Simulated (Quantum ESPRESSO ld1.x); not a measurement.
The numbers below are computed, except where a source is named.
One sound ld1.x (Quantum ESPRESSO 7.5) input for the protactinium ion Pa3+ gives E = -24999.9820 hartree in 26 iterations:

```
 &input
    zed=91.0,
    iswitch=1,
    rel=0,
    lsd=1,
    dft='PW',
    config='[Rn] 5f2',
    prefix='ld1',
    max_out_wfc=37,
    file_charge='ld1.rho',
 /
```

Changed or added lines, one case at a time, and what came of them:

- noscf=.true.: refused. The program stops in ld1_readin with "hydrogenic levels available only with lsd=0": noscf gives hydrogenic levels and needs lsd = 0.
- isic=1 latt=1: refused. The program stops in ld1_readin with "isic and latter correction not allowed": the two corrections exclude each other.
- config='[Rn] 5f2 5f2': ran as typed. The string holds 90 electrons for Z = 91, so the species has charge 1 and is not the one meant. The run is valid for that other species.
- dft='BLYP': silently wrong. The run ends normally, but in this build (ld1.x 7.5) Etot and Exc of a spin-polarised run lack the gradient corrections of exchange and correlation and come out near their LSDA values (nitrogen, PBE: -54.132 hartree against -54.536 from two other codes). The eigenvalues and orbitals are those of the GGA; the energies must not be used.
- config='[Rn] 5f2 5g1': refused. The program stops in el_config with "l not found:G": the config string knows s, p, d and f alone.
- config='[Rn] 5f2 7p2': ran as typed. The string holds 90 electrons for Z = 91, so the species has charge 1 and is not the one meant. The run is valid for that other species.
- tr2=1e-25: usable despite the warning. The threshold lies below the rounding noise, so the cycle runs to its limit and warns, but the energy differs from the sound run by less than 1e-5 hartree.
